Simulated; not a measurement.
The numbers below are computed, except where a source is named.
Isoelectronic series with 16 electrons, each ion in its NIST ground configuration. Level of theory: scalar-relativistic Kohn-Sham, r2SCAN, spin-polarised, spherical densities, finite nucleus; open shells are filled with parallel spins first (spin-orbit coupling, left out, can overturn this in heavy ions); meta-GGA in the generalised Kohn-Sham scheme; Fermi nuclear charge, rms radius of each element as measured or else 0.836 A^(1/3) + 0.57 fm (a radial shooting solver on a logarithmic mesh with Libxc functionals). Total energies (hartree) and orbital eigenvalues (eV):

ion    configuration  E (hartree)    3p down      3p up
Gd48+   [Ne] 3s2 3p4   -9055.3492  -4188.046  -4211.830
Tm53+   [Ne] 3s2 3p4  -10696.7685  -5058.198  -5084.258
W58+    [Ne] 3s2 3p4  -12502.2428  -6016.644  -6045.002
Au63+   [Ne] 3s2 3p4  -14482.1254  -7065.738  -7096.422
Po68+   [Ne] 3s2 3p4  -16648.5713  -8208.096  -8241.137
Ac73+   [Ne] 3s2 3p4  -19016.4695  -9446.598  -9482.034
Pu78+   [Ne] 3s2 3p4  -21603.2051  -10784.43  -10822.30
Es83+   [Ne] 3s2 3p4  -24433.1307  -12225.04  -12265.41
Rf88+   [Ne] 3s2 3p4  -27531.7167  -13772.28  -13815.22
Mt93+   [Ne] 3s2 3p4  -30935.5106  -15430.32  -15475.91

Run times: 10 timed runs behind this took 0.09 to 0.1 s of wall time each (median 0.09 s), on one thread (processor not recorded).
